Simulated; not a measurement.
Reactions of `C[CH]([AlH2])[GeH3]`.

Isolated molecules relaxed with PBE0-D4/def2-TZVP; ΔE leaves out vibrations. CCSD(T)/CBS is the MP2 limit (def2-TZVPP, def2-QZVPP) plus CCSD(T) − MP2 in def2-TZVPP, frozen cores. This one scheme is used for every species. Functionals use def2-TZVPP. Triplets are unrestricted, without spin–orbit coupling. Elements past krypton have def2 core potentials. For Ge, In outer-core shells are correlated without core-valence functions, which leaves a few kJ/mol of doubt a bond. Scalar relativity is left out up to krypton. One conformer a species, not always the lowest.

```json
{"reaction": "`C[CH]([AlH2])[GeH3]` + `N[SiH2][SiH3]` → `N[SiH]([AlH2])[SiH3]` + `C[CH2][GeH3]`", "ωB97X-V (kcal/mol)": "0.1", "r2SCAN-D4 (kcal/mol)": "-0.7", "CCSD(T)/CBS(def2) (kcal/mol)": "0.6"}
{"reaction": "`C[CH]([AlH2])[GeH3]` + `[F][InH][F]` → `[F][InH][GeH3]` + `C[CH](F)[AlH2]`", "ωB97X-V (kcal/mol)": "20.4", "r2SCAN-D4 (kcal/mol)": "20.4", "CCSD(T)/CBS(def2) (kcal/mol)": "23.1"}
{"reaction": "`C[CH]([AlH2])[GeH3]` + HCl → `C[CH](Cl)[GeH3]` + `[AlH3]`", "ωB97X-V (kcal/mol)": "12.9", "r2SCAN-D4 (kcal/mol)": "14.5", "CCSD(T)/CBS(def2) (kcal/mol)": "14.5"}
{"reaction": "`C[CH]([AlH2])[GeH3]` → `[AlH2][CH2][GeH3]` + `[CH2]` (triplet)", "ωB97X-V (kcal/mol)": "101.5", "r2SCAN-D4 (kcal/mol)": "93.4", "CCSD(T)/CBS(def2) (kcal/mol)": "99.5"}
{"reaction": "`C[CH]([AlH2])[GeH3]` → `[CH3][AlH][GeH2][CH3]`", "ωB97X-V (kcal/mol)": "-18.2", "r2SCAN-D4 (kcal/mol)": "-20.3", "CCSD(T)/CBS(def2) (kcal/mol)": "-18.4"}
{"reaction": "`C[CH]([AlH2])[GeH3]` + `BNC` → `B[N](C)[GeH3]` + `C[CH2][AlH2]`", "ωB97X-V (kcal/mol)": "-1.2", "r2SCAN-D4 (kcal/mol)": "-0.3", "CCSD(T)/CBS(def2) (kcal/mol)": "-0.4"}
{"reaction": "`C[CH]([AlH2])[GeH3]` → `[AlH2][CH2][CH2][GeH3]`", "ωB97X-V (kcal/mol)": "2.5", "r2SCAN-D4 (kcal/mol)": "2.9", "CCSD(T)/CBS(def2) (kcal/mol)": "3.1"}
{"reaction": "`C[CH]([AlH2])[GeH3]` + `OCC#CF` → `FC#[C][GeH3]` + `C[CH]([AlH2])CO`", "ωB97X-V (kcal/mol)": "-4.7", "r2SCAN-D4 (kcal/mol)": "-3.8", "CCSD(T)/CBS(def2) (kcal/mol)": "-4.2"}
{"reaction": "`C[CH]([AlH2])[GeH3]` + H–F → `C[CH](F)[AlH2]` + GeH₄", "ωB97X-V (kcal/mol)": "17.3", "r2SCAN-D4 (kcal/mol)": "18.3", "CCSD(T)/CBS(def2) (kcal/mol)": "23.2"}
{"reaction": "`C[CH]([AlH2])[GeH3]` + H₂ → `[AlH2][CH2][GeH3]` + CH₄", "ωB97X-V (kcal/mol)": "-21.5", "r2SCAN-D4 (kcal/mol)": "-21.7", "CCSD(T)/CBS(def2) (kcal/mol)": "-20.8"}
```

Largest T1 diagnostic: 0.017, for `[F][InH][F]`.

Wall times of runs on species here (2 to 14 atoms): PBE0-D4/def2-TZVPP single point (24 runs), 0.05 to 7.5 s each on 2 to 4 threads; CCSD(T)/def2-QZVPP single point (10 runs), 0.15 to 33 s each on 2 threads, plus one NVIDIA H100 GPU for 3 of the runs; CCSD(T)/def2-TZVPP single point (24 runs), 0.1 s to 4.8 min each on 2 to 4 threads, plus one NVIDIA H100 GPU for 3 of the runs; PBE0-D4/def2-TZVP vibrational analysis (17 runs), 0.15 s to 3.1 min each on 2 to 4 threads, plus one NVIDIA H100 GPU for one of the runs. They ran on various AMD EPYC, Arm Neoverse and Intel Xeon processors (where recorded). Some hosts and some GPUs were shared, and the program was a development build.
